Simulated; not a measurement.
Problem. The mean radii <r> (bohr) of the occupied orbitals of an atom or ion are listed with their occupations. All-electron calculation, scalar-relativistic Kohn-Sham, LDA (Slater exchange, Perdew-Zunger correlation), spin-polarised, spherical densities, finite nucleus; Fermi nuclear charge, rms radius of each element as measured or else 0.836 A^(1/3) + 0.57 fm. Program: a radial shooting solver on a logarithmic mesh with Libxc functionals.

orbital  occ.      <r>
1s up       1  0.01261
1s down     1  0.01261
2s up       1  0.05288
2s down     1  0.05287
2p up       3  0.05000
2p down     3  0.05000
3s up       1   0.1366
3s down     1   0.1366
3p up       3   0.1420
3p down     3   0.1420
3d up       5   0.1295
3d down     5   0.1295
4s up       1   0.2941
4s down     1   0.2941
4p up       3   0.3190
4p down     3   0.3190
4d up       5   0.3300
4d down     5   0.3300
4f up       7   0.3215
4f down     7   0.3215
5s up       1   0.6014
5s down     1   0.6007
5p up       3   0.6804
5p down     3   0.6794
5d up       5   0.7917
5d down     5   0.7901
6s up       1    1.333
6s down     1    1.337
6p up       3    1.686
6p down     2    1.702
5f up       7    1.261
7s up       1    3.543
5f down     3    1.288

Name the element and its charge. Open shells, if any, are filled with parallel spins first.

Solution. Z = 97, berkelium, charge +1: Bk+ in [Hg] 5f10 6p5 7s1. The 1s radius gives Z: for a bare nucleus <r> = (2 gamma + 1)/(2Z) with gamma = sqrt(1 - (Z/c)^2), 0.01244 bohr for Z = 97, and screening makes it slightly larger (0.01261 here). The occupations add up to 96, and the charge is Z minus that.

The run behind this took 0.33 s (wall time) on one thread of Arm Neoverse V2. The host was shared with other jobs, which can slow a run.
